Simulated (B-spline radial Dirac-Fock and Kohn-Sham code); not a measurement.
# Scattering functions of Re⁶¹⁺

System: Re⁶¹⁺, configuration [Ne] 3s2 3p2.

Model: Dirac-Fock orbitals of the configuration average with a finite nucleus. Program: an atomic code on a B-spline grid. f₀ is the Fourier transform of the spherical electron density, S the Waller-Hartree incoherent function, and s = sin θ/λ.

```
s (Å⁻¹)      f₀      S
      0  14.000  0.000
   0.06  13.995  0.007
   0.08  13.991  0.012
    0.1  13.986  0.019
   0.12  13.979  0.028
   0.15  13.968  0.043
   0.18  13.954  0.062
   0.22  13.931  0.092
   0.28  13.888  0.149
   0.34  13.836  0.218
   0.42  13.751  0.329
   0.52  13.621  0.497
   0.65  13.417  0.757
    0.8  13.135  1.108
   0.99  12.717  1.608
   1.22  12.141  2.262
   1.51  11.347  3.100
   1.87  10.330  4.077
   2.31   9.151  5.103
   2.86   7.890  6.137
   3.54   6.693  7.174
   4.38   5.602  8.265
   5.41   4.537  9.404
```

f₀ starts at the number of electrons, 14, and has fallen to half at s ≈ 3.37 Å⁻¹. The sum of ⟨r²⟩ over the electrons is 0.1952 bohr².

Values without a named source are computed, but for edge energies of neutral atoms, which are taken from tables.
